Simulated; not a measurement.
Results of a calculation; reference values are marked as such.
Rn23+, configuration [Kr] 4d10 4f14 5s2 5p1.

Code: a radial shooting solver on a logarithmic mesh with Libxc functionals. Model: scalar-relativistic Kohn-Sham, PBEsol, spin-polarised, spherical densities, finite nucleus; open shells are filled with parallel spins first (spin-orbit coupling, left out, can overturn this in heavy ions); Fermi nuclear charge, rms radius 5.6915 fm.

Energy parts (hartree):
part                       energy
total                 -23331.5886
kinetic                26759.5050
electron-nucleus      -57187.5319
Hartree                 7488.2338
exchange-correlation    -391.7954

Orbitals (lengths in bohr, moments of r in powers of bohr; r(90%) holds 90 % of the orbital's charge):
orbital  occ.  eigenvalue (hartree)  r(90%)
1s up       1             -3642.168  0.0277
1s down     1             -3642.157  0.0277
2s up       1             -680.7282  0.0985
2s down     1             -680.7227  0.0985
2p up       3             -580.8443  0.0947
2p down     3             -580.8360  0.0947
3s up       1             -182.5374   0.239
3s down     1             -182.5310   0.239
3p up       3             -154.2635   0.248
3p down     3             -154.2563   0.248
3d up       5             -127.1561   0.233
3d down     5             -127.1492   0.233
4s up       1             -58.83172   0.507
4s down     1             -58.81990   0.507
4p up       3             -49.50321   0.547
4p down     3             -49.48980   0.546
4d up       5             -39.25397   0.581
4d down     5             -39.23778   0.580
4f up       7             -28.08272   0.608
4f down     7             -28.06364   0.606
5s up       1             -25.95488   0.986
5s down     1             -25.86166   0.986
5p up       1             -22.72533    1.07
5p down     0             -22.62573    1.07

The highest occupied level is 5p up at -618.39 eV. Spin moment in Bohr magnetons: 1. For comparison, the ionisation energy in NIST's Atomic Spectra Database is 680 eV (theoretical). In exact Kohn-Sham theory the highest level is minus the ionisation energy, but local and semilocal functionals leave it too shallow, through self-interaction and a potential that decays too fast; potentials with the right tail come closer. The density falls to 0.001 e/bohr^3 at r = 1.56 bohr. Summed over all electrons, <r^2> = 7.856 bohr^2, which gives a Langevin (diamagnetic) susceptibility term of -6.22 x 10^-6 cm^3/mol. The spin density at the nucleus is -24.16 e/bohr^3 (1s -6.51, 2s 1.76, 3s 2.12, 4s -0.59, 5s -20.95).

Timing: the calculation behind this needed 0.23 s of wall time on one thread (processor not recorded).
